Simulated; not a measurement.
The numbers below are computed, except where a source is named.
Dispersion coefficients C6 (hartree bohr^6) between ground-configuration atoms and ions, from the Casimir-Polder integral (3/pi) of alpha_A(iw) alpha_B(iw). Code: a radial shooting solver on a logarithmic mesh with Libxc functionals. Model: non-relativistic Kohn-Sham, LB94 model potential, spin-polarised, spherical densities, point nucleus. Response by self-consistent Sternheimer equations with the Hartree and adiabatic LDA kernel.

| C6 | Ne | Mg2+ | Al3+ | Si4+ | P5+ | S6+ | Cl7+ | Ar8+ |
|---|---|---|---|---|---|---|---|---|
| Ne | 6.104 |  |  |  |  |  |  |  |
| Mg2+ | 1.760 | 0.6014 |  |  |  |  |  |  |
| Al3+ | 1.086 | 0.3921 | 0.2609 |  |  |  |  |  |
| Si4+ | 0.7088 | 0.2671 | 0.1809 | 0.1273 |  |  |  |  |
| P5+ | 0.4833 | 0.1884 | 0.1295 | 0.09231 | 0.06770 |  |  |  |
| S6+ | 0.3412 | 0.1367 | 0.09511 | 0.06856 | 0.05079 | 0.03845 |  |  |
| Cl7+ | 0.2479 | 0.1016 | 0.07140 | 0.05197 | 0.03884 | 0.02965 | 0.02303 |  |
| Ar8+ | 0.1845 | 0.07704 | 0.05462 | 0.04009 | 0.03020 | 0.02322 | 0.01816 | 0.01440 |

Static polarisabilities (bohr^3): Ne ([Ne]) 2.591, Mg2+ ([Ne]) 0.4979, Al3+ ([Ne]) 0.2790, Si4+ ([Ne]) 0.1703, P5+ ([Ne]) 0.1105, S6+ ([Ne]) 0.07513, Cl7+ ([Ne]) 0.05301, Ar8+ ([Ne]) 0.03854. The combination rule 2 Ca Cb / ((alpha_b/alpha_a) Ca + (alpha_a/alpha_b) Cb) gives 0.3123 for Ne-S6+, against 0.3412 from the integral.

Timing: 8 timed runs behind this took 0.29 to 0.31 s of wall time each (median 0.3 s), on one thread (processor not recorded).
